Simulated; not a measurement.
Program: an electronic-structure code.

Input:

```yaml
crystal:
  periodic: [false, false, false]
  atoms:
    - { symbol: B, position_ang: [0.082964, -0.821115, -0.059597] }
    - { symbol: O, position_ang: [0.260661, -0.664558, 1.296087] }
    - { symbol: H, position_ang: [-0.466867, -0.137405, 1.691561] }
    - { symbol: H, position_ang: [0.921044, -1.438833, -0.66284] }
    - { symbol: O, position_ang: [-0.974599, -0.314076, -0.779515] }
    - { symbol: H, position_ang: [-1.593964, 0.180921, -0.20087] }
    - { symbol: S, position_ang: [-1.555831, 2.412626, 1.468286] }
    - { symbol: H, position_ang: [-1.237364, 2.793218, 0.203372] }
    - { symbol: H, position_ang: [-0.263444, 2.514723, 1.875417] }
basis:
  gaussian: { orbitals: "6-31G*" }
hamiltonian:
  xc: pbe
  dispersion: d4
neb:
  order_check: false
  images: 9
  f_tol: 0.05
  max_iterations: 8
  final_atoms:
    - { symbol: B, position_ang: [-0.29672903, 0.49382233, -0.31004608] }
    - { symbol: O, position_ang: [0.0845472, -0.14958995, 2.14603068] }
    - { symbol: H, position_ang: [-0.89358474, -0.12942504, 2.1843486] }
    - { symbol: H, position_ang: [0.74683358, -0.02125626, -0.61092991] }
    - { symbol: O, position_ang: [-1.51369901, -0.14342092, -0.35331699] }
    - { symbol: H, position_ang: [-1.38021986, -1.09231708, -0.5437454] }
    - { symbol: S, position_ang: [-0.27454764, 2.31130204, -0.03274439] }
    - { symbol: H, position_ang: [-1.61571754, 2.45395298, 0.15935214] }
    - { symbol: H, position_ang: [0.31571704, 0.8024329, 2.19295235] }
  initial_path:
    images:
      - { positions_ang: [[0.082964, -0.821115, -0.059597], [0.260661, -0.664558, 1.296087], [-0.466867, -0.137405, 1.691561], [0.921044, -1.438833, -0.66284], [-0.974599, -0.314076, -0.779515], [-1.593964, 0.180921, -0.20087], [-1.555831, 2.412626, 1.468286], [-1.237364, 2.793218, 0.203372], [-0.263444, 2.514723, 1.875417]] }
      - { positions_ang: [[0.05454319, -0.67314657, -0.04225185], [0.20359797, -0.52521971, 1.39349613], [-0.56337331, -0.13814557, 1.7833186], [0.9278623, -1.19416646, -0.64636717], [-1.03740794, -0.25387601, -0.75555877], [-1.64914479, -0.01395776, -0.23848503], [-1.27043172, 2.33721579, 1.29142053], [-1.26810162, 2.74619663, 0.21824275], [-0.22494409, 2.24060066, 1.82808582]] }
      - { positions_ang: [[0.02612238, -0.52517814, -0.02490671], [0.14653495, -0.38588141, 1.49090525], [-0.65987962, -0.13888614, 1.87507619], [0.93468061, -0.94949992, -0.62989433], [-1.10021688, -0.19367603, -0.73160254], [-1.70432558, -0.20883652, -0.27610007], [-0.98503244, 2.26180558, 1.11455506], [-1.29883923, 2.69917527, 0.2331135], [-0.18644419, 1.96647833, 1.78075464]] }
      - { positions_ang: [[-0.00229843, -0.37720972, -0.00756156], [0.08947192, -0.24654312, 1.58831438], [-0.75638592, -0.13962671, 1.96683379], [0.94149891, -0.70483338, -0.6134215], [-1.16302582, -0.13347604, -0.70764631], [-1.75950637, -0.40371529, -0.3137151], [-0.69963316, 2.18639537, 0.9376896], [-1.32957685, 2.6521539, 0.24798425], [-0.14794428, 1.69235599, 1.73342347]] }
      - { positions_ang: [[-0.03071924, -0.22924129, 0.00978358], [0.0324089, -0.10720483, 1.68572351], [-0.85289223, -0.14036729, 2.05859138], [0.94831722, -0.46016684, -0.59694867], [-1.22583475, -0.07327605, -0.68369008], [-1.81468716, -0.59859405, -0.35133014], [-0.41423388, 2.11098516, 0.76082413], [-1.36031447, 2.60513253, 0.262855], [-0.10944437, 1.41823365, 1.68609229]] }
      - { positions_ang: [[-0.05914005, -0.08127286, 0.02712873], [-0.02465413, 0.03213347, 1.78313264], [-0.94939854, -0.14110786, 2.15034898], [0.95513552, -0.2155003, -0.58047584], [-1.28864369, -0.01307607, -0.65973386], [-1.86986795, -0.79347281, -0.38894517], [-0.1288346, 2.03557495, 0.58395866], [-1.39105209, 2.55811116, 0.27772576], [-0.07094447, 1.14411131, 1.63876111]] }
      - { positions_ang: [[-0.10665785, 0.03374618, -0.04030624], [-0.00281386, -0.00421121, 1.85571224], [-0.93823578, -0.1387713, 2.1571489], [0.91347513, -0.17665149, -0.58656665], [-1.33365476, -0.03914504, -0.59845048], [-1.77193833, -0.85324167, -0.41990522], [-0.15797721, 2.09072037, 0.46061805], [-1.43598518, 2.53727953, 0.25405103], [0.00638783, 1.07577563, 1.74959936]] }
      - { positions_ang: [[-0.15417564, 0.14876521, -0.1077412], [0.0190264, -0.0405559, 1.92829185], [-0.92707302, -0.13643473, 2.16394883], [0.87181474, -0.13780269, -0.59265747], [-1.37866582, -0.06521401, -0.53716711], [-1.67400871, -0.91301052, -0.45086526], [-0.18711982, 2.14586579, 0.33727744], [-1.48091827, 2.51644789, 0.23037631], [0.08372013, 1.00743995, 1.86043761]] }
      - { positions_ang: [[-0.20169344, 0.26378425, -0.17517616], [0.04086667, -0.07690058, 2.00087146], [-0.91591026, -0.13409817, 2.17074875], [0.83015435, -0.09895388, -0.59874828], [-1.42367688, -0.09128298, -0.47588374], [-1.5760791, -0.97277937, -0.48182531], [-0.21626242, 2.20101121, 0.21393683], [-1.52585136, 2.49561625, 0.20670159], [0.16105243, 0.93910426, 1.97127586]] }
      - { positions_ang: [[-0.24921124, 0.37880329, -0.24261112], [0.06270693, -0.11324526, 2.07345107], [-0.9047475, -0.13176161, 2.17754868], [0.78849396, -0.06010507, -0.6048391], [-1.46868794, -0.11735195, -0.41460036], [-1.47814948, -1.03254823, -0.51278536], [-0.24540503, 2.25615663, 0.09059622], [-1.57078445, 2.47478462, 0.18302687], [0.23838474, 0.87076858, 2.0821141]] }
      - { positions_ang: [[-0.29672903, 0.49382233, -0.31004608], [0.0845472, -0.14958995, 2.14603068], [-0.89358474, -0.12942504, 2.1843486], [0.74683358, -0.02125626, -0.61092991], [-1.51369901, -0.14342092, -0.35331699], [-1.38021986, -1.09231708, -0.5437454], [-0.27454764, 2.31130204, -0.03274439], [-1.61571754, 2.45395298, 0.15935214], [0.31571704, 0.8024329, 2.19295235]] }
  n_images: 5
```

Command:

```bash
$ dft run input.yaml --threads 1 --pin off --max-ram 2048MiB --backend cpu --events-out ev --progress --plain --runs-dir out
```

What does the program answer?

The program refused the input.

```
Error: YAML parse error: error: line 46 column 3: unknown field `n_images`, expected one of images, spring, climbing, order_check, relax_end_points, f_tol, exx_force_gate, max_iterations, max_displacement, density_extrapolation, optimiser, initial_path, freeze_fraction, magnetization_jump, magnetization_bend, levels_near_fermi, parallel_images, constraints, final_atoms
  --> <input>:46:3
   |
44 |       - { positions_ang: [[-0.24921124, 0.37880329, -0.24261112], […
45 |       - { positions_ang: [[-0.29672903, 0.49382233, -0.31004608], […
46 |   n_images: 5
   |   ^ unknown field `n_images`, expected one of images, spring, climbing, order_check, relax_end_points, f_tol, exx_force_gate, max_iterations, max_displacement, density_extrapolation, optimiser, initial_path, freeze_fraction, magnetization_jump, magnetization_bend, levels_near_fermi, parallel_images, constraints, final_atoms
```

The PBE-D4/6-31G* path search behind this (9 atoms in its input) lasted 0.02 s of wall time on one thread of Arm Neoverse V1. The host was shared, and the program was a development build.
